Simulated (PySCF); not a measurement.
**Spinor energies of Db⁶⁷⁺ (dubnium, charge +67)**

Start: [Kr] 4d2; 4d3/2 filled at m_j = +1/2, +3/2. Calculated with PySCF 2.14 in an uncontracted even-tempered set (15 s from 13 bohr⁻², ratio 2.8; 14 p from 17 bohr⁻², ratio 2.8; 9 d from 17 bohr⁻², ratio 2.8; 3 f from 62 bohr⁻², ratio 3): generalised Hartree-Fock with the X2C-1e Hamiltonian and a Gaussian nucleus; one run each with spin-orbit coupling (SO) switched off, then screened by Boettger's factors.

| spinor shell | electrons | ε, spin-free (eV) | ε, screened SO (eV) | weight of nominal j (screened SO) | rms radius, screened SO (bohr) |
| --- | --- | --- | --- | --- | --- |
| 1s1/2 | 2 | -166151.1 | -165950.2 | 1.000 | 0.0123 |
| 2s1/2 | 2 | -36368.4 | -36299.7 | 1.000 | 0.0499 |
| 2p1/2 | 2 | -29548.2 | -35301.6 | 1.000 | 0.0412 |
| 2p3/2 | 4 | -29548.2 | -27732.9 | 1.000 | 0.0526 |
| 3s1/2 | 2 | -12609.8 | -12584.3 | 1.000 | 0.127 |
| 3p1/2 | 2 | -10726.2 | -12138.5 | 1.000 | 0.120 |
| 3p3/2 | 4 | -10726.2 | -10255.7 | 1.000 | 0.141 |
| 3d3/2 | 4 | -9406.4 | -9609.5 | 1.000 | 0.121 |
| 3d5/2 | 6 | -9406.4 | -9252.1 | 1.000 | 0.126 |
| 4s1/2 | 2 | -5911.3 | -5901.9 | 1.000 | 0.266 |
| 4p1/2 | 2 | -5234.8 | -5715.5 | 1.000 | 0.258 |
| 4p3/2 | 4 | -5234.8 | -5071.0 | 1.000 | 0.289 |
| 4d3/2 | 2 | -4739.0 | -4805.3 | 1.000 | 0.274 |

```json
{"quantity": "E (hartree)", "spin-free": "-35515.83813", "screened SO": "-35743.83475"}
{"quantity": "M_J", "spin-free": "2", "screened SO": "2"}
{"quantity": "⟨J²⟩", "spin-free": "8.000", "screened SO": "6.002"}
{"quantity": "⟨L²⟩", "spin-free": "12.000", "screened SO": "10.348"}
{"quantity": "⟨S²⟩", "spin-free": "2.000", "screened SO": "1.872"}
```

Each row is a mean over spinors that exchange with the open shell spreads, by up to 27.629 eV (4p1/2).

Breit and QED terms are absent; they matter most for the inner s and p1/2 levels.

Densities and radii are taken from the X2C orbitals without a picture-change correction, which distorts them close to the nucleus.

Without spin-orbit coupling the j labels of p, d and f shells carry no meaning; the spin-free column gives the mean over the occupied spinors of each nl shell, and its ⟨J²⟩ belongs to a mixture of degenerate components.

Of two timed runs behind this, the shorter took 8.5 s of wall time and the longer 19 s, on one thread of Arm Neoverse V1. The hosts were shared with other jobs, which can slow a run. Work shared with other runs, such as the integrals, isn't counted.
